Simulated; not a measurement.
Geometry (Å), basis cc-pV(T+d)Z:
```xyz
5

C      1.70161    -0.25838     0.02280
C      0.66538     0.51636     0.01309
Cl    -0.99344    -0.10901    -0.01507
H      1.99598    -1.29179     0.02007
H      0.69062     1.59717     0.02075
```

Output of a run of the program:

```
Functional definition: PBE
integrals: 0.11 GiB planned
740 factors; integrals over basis functions are off by at most 1.3e-3 eV
mean field: 0.39 GiB planned
mean field evaluation 1: about -14604.8758 eV, gradient 5.2e1 eV
mean field evaluation 2: about -14604.8723 eV, gradient 5.2e1 eV
mean field evaluation 4: about -14618.2024 eV, gradient 1.6e1 eV
mean field evaluation 8: about -14619.5935 eV, gradient 2.4e-1 eV
mean field evaluation 16: about -14619.5937 eV, gradient 3.7e-4 eV
mean field evaluation 32: about -14601.2149 eV, gradient 3.9e1 eV
mean field -14619.59365934 eV, -537.2601574642 hartree, gradient 9.2e-6 eV, S^2 0.758142; 1 other end points of the search recorded, 0 dependent functions left out
7 core orbitals not correlated
reference -14594.01233099 eV, -536.3200609871 hartree; 9, 8 occupied and 111, 112 virtual orbitals, 740 factors
Total energy: -14615.90880770 eV, -537.1247416642 hartree
```

Task: Write an input that produces this run.

Result: One answer among several that fit: 
Input:
```yaml
crystal:
  periodic: [false, false, false]
  atoms:
    - {symbol: C, position_ang: [1.70161440, -0.25838259, 0.02280429]}
    - {symbol: C, position_ang: [0.66537847, 0.51635584, 0.01308827]}
    - {symbol: Cl, position_ang: [-0.99344440, -0.10901309, -0.01506937]}
    - {symbol: H, position_ang: [1.99597846, -1.29178882, 0.02006940]}
    - {symbol: H, position_ang: [0.69061921, 1.59717185, 0.02075454]}
basis:
  gaussian:
    orbitals: cc-pV_T+d_Z.json
hamiltonian:
  xc: pbe
magnetization: {spin_polarized: true, initial_magnetization: 1}
correlation: {method: rpa, electrons: outside_noble_gas}
```
A basis named .json is the Basis Set Exchange file of that set.
